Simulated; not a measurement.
Values are calculated unless marked as measured or tabulated.
Question: The mean radii <r> (bohr) of the occupied orbitals of an atom or ion are listed with their occupations. Level of theory: scalar-relativistic Kohn-Sham, PBE, spin-polarised, spherical densities, finite nucleus; Fermi nuclear charge, rms radius of each element as measured or else 0.836 A^(1/3) + 0.57 fm (a radial shooting solver on a logarithmic mesh with Libxc functionals).

orbital  occ.      <r>
1s up       1  0.01218
1s down     1  0.01218
2s up       1  0.05017
2s down     1  0.05021
2p up       3  0.04740
2p down     1  0.04745

Name the element and its charge. Open shells, if any, are filled with parallel spins first.

Answer: Z = 99, einsteinium, charge +91: Es91+ in [He] 2s2 2p4. The 1s radius gives Z: for a bare nucleus <r> = (2 gamma + 1)/(2Z) with gamma = sqrt(1 - (Z/c)^2), 0.01203 bohr for Z = 99, and screening makes it slightly larger (0.01218 here). The occupations add up to 8, and the charge is Z minus that.

Run time: the calculation behind this took 0.08 s (wall time) on one thread (processor not recorded).
